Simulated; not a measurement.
Reactions of `IC1CO1`.

Calculated with an electronic-structure code (gas phase, PBE0-D4/def2-TZVP geometries, no zero-point term in ΔE). CCSD(T)/CBS is the MP2 limit (def2-TZVPP, def2-QZVPP) plus CCSD(T) − MP2 in def2-TZVPP, frozen cores. This one scheme is used for every species, atoms too. Functionals use def2-TZVPP. No spin–orbit coupling; open shells (•) take unrestricted orbitals. Spin–orbit coupling would lower the free atoms: a little for C, O; strongly for I. def2 core potentials past Kr. For I outer-core shells are correlated without core-valence functions, so the limit isn't a true one: a few kJ/mol of doubt a bond, and 10 to 20 or more in all where bonds break to atoms. One conformer a species, not always the lowest.

```json
{"reaction": "`IC1CO1` + acetaldehyde → `O=CCC1CO1` + HI", "B2PLYP (eV)": "-0.13"}
{"reaction": "`IC1CO1` → `O/C=C\\I`", "B2PLYP (eV)": "-0.83"}
{"reaction": "`IC1CO1` → 2 C• + 3 H• + I• + O•", "B2PLYP (eV)": "25.98"}
{"reaction": "`IC1CO1` → `CC(=O)I`", "B2PLYP (eV)": "-1.66"}
{"reaction": "`IC1CO1` + propene → `C=CCC1CO1` + HI", "B2PLYP (eV)": "-0.13"}
```

(1) Give the CCSD(T)/CBS values in the same order. (Estimate.)

Largest T1 diagnostic: 0.014, for `CC=O`.

Answers

(1) The calculation gave: -0.15, -0.84, 26.36, -1.54, -0.17 eV.

Wall times of runs on species here (2 to 14 atoms): PBE0-D4/def2-TZVPP single point (8 runs), 0.35 to 3.4 s each; CCSD(T)/def2-TZVPP single point (8 runs), 0.8 s to 7.4 min each. They ran on 2 to 4 threads of Arm Neoverse V1 or Intel Xeon Platinum 8488C (where recorded). Some hosts were shared, so the times are rough. The program was a development build.
